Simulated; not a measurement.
Results of a calculation; reference values are marked as such.
Dipole-allowed excitations along the series with 79 electrons in [Xe] 4f14 5d10 6s1. Level of theory: scalar-relativistic Kohn-Sham, LDA (Slater exchange, VWN5 correlation), spin-polarised, spherical densities, finite nucleus; open shells are filled with parallel spins first (spin-orbit coupling, left out, can overturn this in heavy ions); Fermi nuclear charge, rms radius of each element as measured or else 0.836 A^(1/3) + 0.57 fm (a radial shooting solver on a logarithmic mesh with Libxc functionals). Time-dependent linear response with the Hartree and adiabatic LDA kernel, continuum included through the Sternheimer equations, no spin-orbit coupling, so fine structure and intercombination lines are absent. Lines are the poles of the dipole polarisability below minus the highest occupied eigenvalue, found on a grid refined at the orbital gaps; the lowest seven at most are given, and weak or close lines can be missed. The first line takes the name of the lowest orbital gap if no other gap lies below it; otherwise a line is named after a gap within 0.6 % of it, if that gap stands alone.

species  -e(HOMO) (eV)  lowest orbital gap (eV)  first line (eV)      f  strongest line (eV)  its f  static alpha (bohr^3)
At6+            82.510             6s-6p 17.869   18.567 (6s-6p)  0.839  71.197 (unassigned)   4.27                  3.814
Fr8+            117.67             6s-6p 22.361   23.181 (6s-6p)  0.876  61.784 (unassigned)   1.21                  2.578

Estimate the first line of Rn7+, its oscillator strength and the static polarisability.

Answer. 20.840 eV (6s-6p), f = 0.859, alpha = 3.109 bohr^3.

Run times: 3 timed runs behind this took 17 to 19 s of wall time each, on one thread (processor not recorded).
